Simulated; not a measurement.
```yaml
crystal:
  periodic: [false, false, false]
  atoms:
    - {symbol: B, position_ang: [-0.000622, -0.000957, 0.001468]}
    - {symbol: Sb, position_ang: [-1.796180, 1.027927, -0.089517]}
    - {symbol: Sb, position_ang: [1.796801, -1.026960, 0.088049]}
basis:
  gaussian: {orbitals: def2-TZVPD}
total_charge: -1
hamiltonian: {xc: {name: PBE0}}
scf: {max_iter: 3}
```

```sh
$ dft run in.yaml --threads 4 --pin off --events-out ev --progress --plain --max-ram 3916MiB
```

Problem. Predict how the program answers.

Solution. The input was rejected before any iteration. The input holds a key that doesn't belong there.
```
Error: invalid value for `basis.gaussian`: such a run doesn't read scf.max_iter; remove what it names
```

The run behind this (3 atoms in its input) lasted 0.05 s of wall time on 4 threads of Arm Neoverse V2. The host was shared, and the program was a development build.
